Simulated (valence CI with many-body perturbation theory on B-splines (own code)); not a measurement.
Results of a calculation; reference values are marked as such.
Sensitivity of CI+MBPT for Cf65+

Method: configuration interaction combined with many-body perturbation theory (CI+MBPT): five valence electrons over a frozen Dirac-Fock core [Ar] 3d10, a basis of 6 s, 6 p, 5 d, 3 f, 1 g functions for each j, with the one-electron correlation potential Σ1 (screened to all orders), the two-electron term Σ2, the three-electron term Σ3, Breit, model QED; selected single and double excitations, second order for the rest, scaled by the run's own slope (own B-spline code, finite nucleus).

The last digits are not significant, and no measured levels were compared; by estimate large intervals hold to a few tenths of a per cent, small ones and those within an open d or f shell to about a per cent. Among the levels kept, up to 410 cm⁻¹ of a level comes from second order outside the variational space, and about a tenth of that is noise between levels of different J, which matters for small intervals.

The reference run has the lowest level (4s^2 4p1/2^2 4p3/2) J=3/2 and an ionisation energy of 4576.10 eV. Its largest variational space holds 10000 state functions.

Levels are named by their leading jj configuration (3d3/2^4 stands for four electrons in 3d with j = 3/2), which in mixed levels can hold well under half, so a name can repeat and another be missing. Letters in brackets count levels of one name in rising energy.

Changed runs:
A. selection threshold (hartree) 2e-08 → 1e-05
B. cutoff of virtual states (hartree) 19208 → 32640
C. cutoff of virtual states (hartree) 19208 → 8160
D. closed core [Ar] 3d10 → [Ar] 3d10 4s1 (bad on purpose)

Excitation energies of the reference run in cm⁻¹, and shifts in cm⁻¹:

```
                             Level  Reference        A        B        C
        (4s^2 4p1/2^2 4d3/2) J=3/2    1960550     -4.2      +11      -46
        (4s^2 4p1/2^2 4d5/2) J=5/2    2756230     -4.0      +13      -55
        (4s^2 4p1/2 4p3/2^2) J=3/2    3463350     +1.0      +24      -72
        (4s^2 4p1/2 4p3/2^2) J=5/2    3525610     -1.1      +24      -72
        (4s^2 4p1/2 4p3/2^2) J=1/2    3609670     +1.7      +24      -72
        (4s 4p1/2^2 4p3/2^2) J=5/2    4820650     +1.4      +26      -36
        (4s^2 4p1/2^2 4f5/2) J=5/2    4889590     -2.1      +14      -78
        (4s 4p1/2^2 4p3/2^2) J=1/2    5006320     -0.2      +26      -38
        (4s 4p1/2^2 4p3/2^2) J=3/2    5021310     -5.8      +27      -41
        (4s^2 4p1/2^2 4f7/2) J=7/2    5135250     -0.5      +14      -79
(4s^2 4p1/2 4p3/2 4d3/2) J=5/2 [a]    5409250     +0.1      +35     -118
(4s^2 4p1/2 4p3/2 4d3/2) J=3/2 [a]    5420600     -1.3      +35     -117
            Ionisation energy (eV)    4576.10  +0.0013  +0.0014  -0.0089
```

Run D: It gave no result: the perturbation theory needs a core of closed shells. The program said: "the core must hold closed shells only".

Time and hardware: 4 of the runs behind this took 28 to 34 s of wall time each, on one thread of Arm Neoverse V2. The hosts were shared with other jobs, which can slow a run.
